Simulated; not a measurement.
Problem. Charge is removed step by step from the 3p level of the vanadium ion V+, starting from [Ar] 3d4. Code: a radial shooting solver on a logarithmic mesh with Libxc functionals. Model: scalar-relativistic Kohn-Sham, BLYP, spin-unpolarised, spherical densities, finite nucleus; Fermi nuclear charge, rms radius 3.6002 fm. At the starting occupation the eigenvalue is -47.130 eV. Estimate the energy to remove one whole electron from this level, the eigenvalue at the end, and how far E(n) bends from a straight line.

Solution. Delta-SCF 54.162 eV; final eigenvalue -61.832 eV; the deviation from the straight line is -1.844 eV at 0.5 electron removed, the largest on the grid computed. Slater's transition state (half an electron removed) gives 54.021 eV. Integrating minus the eigenvalue over the occupation (Janak's theorem) gives 54.174 eV. In this scalar-relativistic scheme the density is built from large components alone, so the theorem holds only approximately. The mean slope of the eigenvalue, de/dn, is 14.7 eV per electron.

Time and hardware: 9 timed runs behind this took 0.11 s of wall time each, on one thread of Arm Neoverse N1. The hosts were shared, so the times are rough.
